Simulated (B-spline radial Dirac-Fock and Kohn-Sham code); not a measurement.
## Magnetic form factor of the 5f shell of No¹⁴⁺

System: nobelium as No¹⁴⁺, 1s2 2s2 2p6 3s2 3p6 3d10 4s2 4p6 4d10 4f14 5s2 5p6 5d10 5f7 6s2 6p1.

The run's input, task.json:

```json
{"items": [{
  "Z": 102,
  "q": 14,
  "cfg": [[1, 0, 2], [2, 0, 2], [2, 1, 6], [3, 0, 2], [3, 1, 6], [3, 2, 10], [4, 0, 2], [4, 1, 6], [4, 2, 10], [4, 3, 14], [5, 0, 2], [5, 1, 6], [5, 2, 10], [5, 3, 7], [6, 0, 2], [6, 1, 1]],
  "A": 259,
  "rrms": 5.8989,
  "do": ["scatter"],
  "s": [0.0, 0.05, 0.1, 0.15, 0.2, 0.25, 0.3, 0.35, 0.4, 0.45, 0.5, 0.6, 0.7, 0.8, 0.9, 1.0, 1.1, 1.2, 1.4, 1.6, 1.8, 2.0, 2.5, 3.0, 3.5, 4.0, 5.0, 6.0],
  "pz": [0, 0.1, 0.2, 0.3, 0.4, 0.5, 0.6, 0.8, 1.0, 1.2, 1.4, 1.6, 1.8, 2.0, 2.5, 3.0, 4.0, 5.0, 7.0, 10.0, 15.0, 20.0, 30.0, 40.0, 60.0, 100.0],
  "hv_scatter": [5000, 10000, 17479.3, 30000, 100000, 200000, 500000, 1000000]
}]}
```

Command: `python xray_run.py task.json out`

Model: relativistic Hartree-Fock (Dirac-Fock) wave functions, averaged over the configuration. Program: a B-spline atomic structure program. ⟨j_K⟩ is the integral of the 5f radial density with the spherical Bessel function j_K(4πsr), s = sin θ/λ.

```tsv
s (Å⁻¹)	⟨j0⟩	⟨j2⟩	⟨j4⟩	⟨j6⟩
0	1.0000	0.0000	0.0000	0.0000
0.05	0.9857	0.0057	0.0000	0.0000
0.1	0.9439	0.0222	0.0002	0.0000
0.15	0.8779	0.0476	0.0009	0.0000
0.2	0.7925	0.0792	0.0027	0.0001
0.25	0.6938	0.1138	0.0062	0.0002
0.3	0.5881	0.1481	0.0117	0.0006
0.35	0.4816	0.1790	0.0194	0.0013
0.4	0.3796	0.2041	0.0294	0.0025
0.45	0.2863	0.2220	0.0412	0.0044
0.5	0.2045	0.2319	0.0542	0.0072
0.6	0.0807	0.2284	0.0811	0.0155
0.7	0.0086	0.2005	0.1042	0.0271
0.8	-0.0224	0.1590	0.1190	0.0408
0.9	-0.0263	0.1144	0.1239	0.0543
1	-0.0156	0.0740	0.1196	0.0658
1.1	0.0004	0.0417	0.1083	0.0740
1.2	0.0158	0.0185	0.0927	0.0781
1.4	0.0355	-0.0037	0.0582	0.0754
1.6	0.0391	-0.0051	0.0292	0.0624
```

Radial moments of the shell: ⟨r²⟩ = 0.7813, ⟨r⁴⟩ = 0.9413, ⟨r⁶⟩ = 1.616 in powers of bohr.

Values without a named source are computed, but for edge energies of neutral atoms, which are taken from tables.
